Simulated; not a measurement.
```yaml
crystal:
  periodic: [false, false, false]
  atoms:
    - {symbol: B, position_ang: [-1.165245, 1.277033, -0.400280]}
    - {symbol: Si, position_ang: [0.272586, -0.311243, -0.462803]}
    - {symbol: C, position_ang: [0.673087, -0.758108, 0.590977]}
    - {symbol: Cl, position_ang: [-1.352144, -1.370563, -1.318014]}
    - {symbol: H, position_ang: [-0.918417, 2.370030, -1.564912]}
    - {symbol: H, position_ang: [-1.758182, 1.703740, 0.422995]}
    - {symbol: H, position_ang: [1.292278, -0.064256, -1.461509]}
    - {symbol: H, position_ang: [-0.039759, -1.040850, 2.091844]}
    - {symbol: H, position_ang: [1.201300, -1.351554, 0.638599]}
    - {symbol: H, position_ang: [1.509206, -0.462910, 1.548602]}
basis:
  gaussian: {orbitals: def2-SVPD, fitting: {mean_field: def2-universal-jkfit}}
hamiltonian: {xc: {name: PBE1PBE}}
```

```sh
$ dft run in.yaml --threads 2 --pin off --events-out ev --progress --plain --max-ram 4352MiB
```

It prints (some lines left out):

```
Error: YAML parse error: error: line 16 column 19: hamiltonian.xc: no functional is named "PBE1PBE"; the names, which are not case-sensitive, are SVWN5, SPW92, PBE, PBE0, PBEsol, revPBE, revPBE0, RPBE, rPW86-PBE, HSE06, wPBEh, LC-wPBE, HISS, HF, BLYP, B3LYP, B3LYP5, BHLYP, CAM-B3LYP, r2SCAN, r2SCANh, r2SCAN0, r2SCAN50, B97, wB97, wB97X, wB97X-V, B97M-V, wB97M-V, B2PLYP, B2GP-PLYP, PBE0-DH, PBE-QIDH
14 | basis:
15 |   gaussian: {orbitals: def2-SVPD, fitting: {mean_field: def2-universal-jkfit}}
16 | hamiltonian: {xc: {name: PBE1PBE}}
```

**Question.** Something in this input is off. What?

**Answer.** The method's name isn't one that the program takes here. The input was rejected before any iteration.

HSE06 is defined as in plane-wave codes.
